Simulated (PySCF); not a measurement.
Geometry:
| atom | x (Å) | y (Å) | z (Å) |
| --- | --- | --- | --- |
| W1 | -0.793 | 0.003 | -0.001 |
| C2 | -0.789 | 0.001 | 2.095 |
| N3 | -0.793 | -0.001 | 3.273 |
| C4 | -0.834 | -0.002 | 4.671 |
| H5 | -1.876 | 0.005 | 5.030 |
| H6 | -0.325 | 0.888 | 5.075 |
| H7 | -0.337 | -0.898 | 5.074 |
| C8 | -0.784 | 0.002 | -2.097 |
| N9 | -0.788 | -0.002 | -3.275 |
| C10 | -0.839 | -0.006 | -4.673 |
| H11 | -1.881 | 0.058 | -5.024 |
| H12 | -0.395 | -0.931 | -5.075 |
| H13 | -0.282 | 0.851 | -5.085 |
| C14 | 1.318 | -0.004 | -0.002 |
| N15 | 2.494 | -0.007 | -0.006 |
| C16 | 3.894 | -0.004 | -0.004 |
| H17 | 4.282 | -0.569 | 0.858 |
| H18 | 4.278 | 1.026 | 0.054 |
| H19 | 4.284 | -0.468 | -0.924 |
| C20 | -2.834 | 0.005 | -0.002 |
| O21 | -3.986 | 0.004 | -0.003 |
| C22 | -0.779 | 2.059 | 0.003 |
| O23 | -0.768 | 3.210 | 0.007 |
| C24 | -0.790 | -2.053 | -0.001 |
| O25 | -0.787 | -3.203 | -0.001 |

[PySCF 2.14: PBE0/pcSseg-1 (def2-TZVP on W) with gauge-including orbitals; PBE0-D3(BJ)/def2-SVP structure; averaged over atoms made equivalent by symmetry, fast rotation or ring inversion; no solvent; one computed conformer; scalar relativity only through the core potential]

Chemical shifts δ = σref − σ; $^{13}$C and $^{1}$H vs TMS; $^{15}$N against NH3; $^{17}$O against H2O, all at this level.

```
               atoms   nucleus  count  δ (ppm)
             O23/O25  $^{17}$O      2    400.9
                 O21  $^{17}$O      1    404.0
               N3/N9  $^{15}$N      2    170.6
              C4/C10  $^{13}$C      2     26.6
                 C14  $^{13}$C      1        ?
                 C16  $^{13}$C      1     26.5
                 N15  $^{15}$N      1        ?
                 C20  $^{13}$C      1    218.5
             C22/C24  $^{13}$C      2    216.6
         H17/H18/H19   $^{1}$H      3        ?
               C2/C8  $^{13}$C      2    178.1
H5/H6/H7/H11/H12/H13   $^{1}$H      6        ?
```

Question: Estimate the values marked ?.

Answer: 
- C14: 177.7 ppm, carbon bonded to N, W
- H5/H6/H7/H11/H12/H13: 3.26 ppm, hydrogen on a carbon bonded to N
- H17/H18/H19: 3.24 ppm, hydrogen on a carbon bonded to N
- N15: 169.1 ppm, nitrogen bonded to 2 C

W is described by an effective core potential, so it has no shielding of its own here; spin–orbit effects on the atoms bonded to it, which can be large, are absent, and the values of these neighbours are rough. Shifts are as computed, not scaled to solution data. Of 1313 compounds with measured shifts, 239 miss one by over three times the rms of a fit or turn the order of signals round; such compounds aren't used in these exercises. Unscaled 17O shifts of doubly bonded oxygen tend to come out too high, by tens of ppm or more. Experimental scales use liquid or dissolved standards, which lie at an offset from isolated NH3 (liquid NH3: subtract about 20 ppm) and H2O (liquid H2O: subtract about 36 ppm). Unscaled 15N shifts of sp2 nitrogen come out 20 to 40 ppm too high even then.

Run time: the PBE0/pcSseg-1 W:def2-TZVP NMR shielding run behind this (25 atoms in its input) took 83 s (wall time) on 2 threads of Intel Xeon 6975P-C, with a peak memory of 3.1 GiB. The host was shared with other jobs.
